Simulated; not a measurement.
Values are calculated unless marked as measured or tabulated.
Removal energies from the hassium ion Hs6+, [Rn] 5f14 6d2, by Delta-SCF beside the eigenvalue of the level emptied. Level of theory: scalar-relativistic Kohn-Sham, r2SCAN, spin-polarised, spherical densities, finite nucleus; meta-GGA in the generalised Kohn-Sham scheme; Fermi nuclear charge, rms radius of each element as measured or else 0.836 A^(1/3) + 0.57 fm (a radial shooting solver on a logarithmic mesh with Libxc functionals). Open shells are filled with parallel spins first.

| removed from | final configuration | Delta-SCF (eV) | -eigenvalue (eV) |
|---|---|---|---|
| 6d | [Rn] 5f14 6d1 | 77.026 | 70.596 |
| 6p | [Hg] 5f14 6p5 6d2 | 125.63 | 117.85 |
| 5f | [Rn] 5f13 6d2 | 127.23 | 116.15 |
| 6s | [Xe] 4f14 5d10 5f14 6s1 6p6 6d2 | 187.13 | 178.17 |

Run times: 5 timed runs behind this took 0.4 to 0.41 s of wall time each (median 0.4 s), on one thread (processor not recorded).
